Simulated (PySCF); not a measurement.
Ga(H)2(Me)(PH3) (CH8GaP), SMILES P.[CH3][GaH2] (of its parts, which are bonded in the computed structure), neutral, multiplicity 1.

Geometry optimised at r2SCAN-D4/def2-SVP. The structure was generated by enumeration; whether it is a known compound was not checked.

Computed with PBE/def2-TZVP (PySCF).

Symmetry labels are those of the subgroup Cs that the program uses (full group Cs).

Problem. List the valence orbital energies around the gap with their symmetry. (Estimate from the structure and the level; the computed values follow.)

Solution. 
| orbital | symmetry | energy (eV) |
|---|---|---|
| HOMO−7 | A' | -10.64 |
| HOMO−6 | A" | -10.59 |
| HOMO−5 | A' | -10.57 |
| HOMO−4 | A" | -9.12 |
| HOMO−3 | A' | -9.10 |
| HOMO−2 | A' | -7.42 |
| HOMO−1 | A" | -6.41 |
| HOMO | A' | -6.24 |
| LUMO | A' | -1.04 |
| LUMO+1 | A" | -0.95 |
| LUMO+2 | A' | -0.63 |
| LUMO+3 | A' | 0.24 |
